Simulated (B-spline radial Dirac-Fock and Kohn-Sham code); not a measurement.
Ionisation of each subshell: Mt⁷⁵⁺

System: the Mt⁷⁵⁺ ion in the configuration [Ar] 3d10 4s2 4p4 (predicted ground configuration); nuclear rms radius 6.0196 fm (A = 277).

Input file task.json (cfg lists n, l and occupation; rrms is the nuclear radius in fm):

```json
{"items": [{
  "Z": 109,
  "q": 75,
  "cfg": [[1, 0, 2], [2, 0, 2], [2, 1, 6], [3, 0, 2], [3, 1, 6], [3, 2, 10], [4, 0, 2], [4, 1, 4]],
  "A": 277,
  "rrms": 6.0196,
  "do": ["binding"]
}]}
```

Command: `python xray_run.py task.json out`

Calculated with a B-spline atomic structure program, using relaxed Dirac-Fock hole states (ΔSCF) with Breit and QED corrections and a finite nucleus. No correlation. Energies are counted from the vacuum level. Subshells whose hole state is unreliable or did not converge are left out.

All terms are in eV, carry their sign (relaxation lowers the binding energy) and add up to the binding energy; ⟨r⟩ is the mean radius of the orbital in the initial state.

| subshell | −ε (Koopmans) | relaxation | Gaunt | retardation | self-energy | vacuum polarisation | binding energy | ⟨r⟩ (bohr) |
| --- | --- | --- | --- | --- | --- | --- | --- | --- |
| K (1s) | 184053.1 | -75.24 | -985.82 | 95.50 | -714.82 | 237.39 | 182610.1 | 0.010 |
| L1 (2s) | 41250.7 | -27.41 | -136.31 | 11.76 | -134.36 | 44.70 | 41009.1 | 0.042 |
| L2 (2p1/2) | 40217.8 | -34.21 | -221.53 | 16.23 | -26.91 | 10.08 | 39961.4 | 0.033 |
| M1 (3s) | 14625.6 | -5.81 | -32.63 | 3.32 | -32.25 | 11.11 | 14569.3 | 0.110 |
| M2 (3p1/2) | 14156.3 | -7.01 | -50.30 | 3.19 | -7.48 | 2.82 | 14097.5 | 0.102 |
| M4 (3d3/2) | 11123.0 | -6.68 | -22.01 | 2.33 | 1.44 | -0.42 | 11097.6 | 0.105 |
| M5 (3d5/2) | 10704.3 | -5.80 | -16.07 | 2.56 | 0.48 | -0.37 | 10685.1 | 0.111 |
| N1 (4s) | 7074.8 | -0.72 | -11.53 | 1.33 | -11.01 | 3.81 | 7056.7 | 0.221 |
| N2,3 (4p) | 6315.4 | -0.68 | -12.21 | 2.39 | -1.79 | 0.24 | 6303.4 | 0.246 |

For the deepest level, K (1s), the Breit terms make up -0.488 % of the binding energy, QED -0.261 % and orbital relaxation -0.041 %.

Spin-orbit splittings: 3d 412.5 eV.

Going to the tabulated ground configuration of the next ion removes an electron from N2,3 (4p), computed at 6303.4 eV. NIST lists 6030 ± 100 eV as the ionisation energy of this species (theoretical), -273.39 eV from the computed value. Where a p, d or f shell is open in either ion the computed value averages over both j values and all terms, while the table refers to the lowest levels; that difference holds spin-orbit splitting (largest in heavy or highly charged ions), term energies where several electrons share open shells, and correlation, and it can reach 10 % or more.
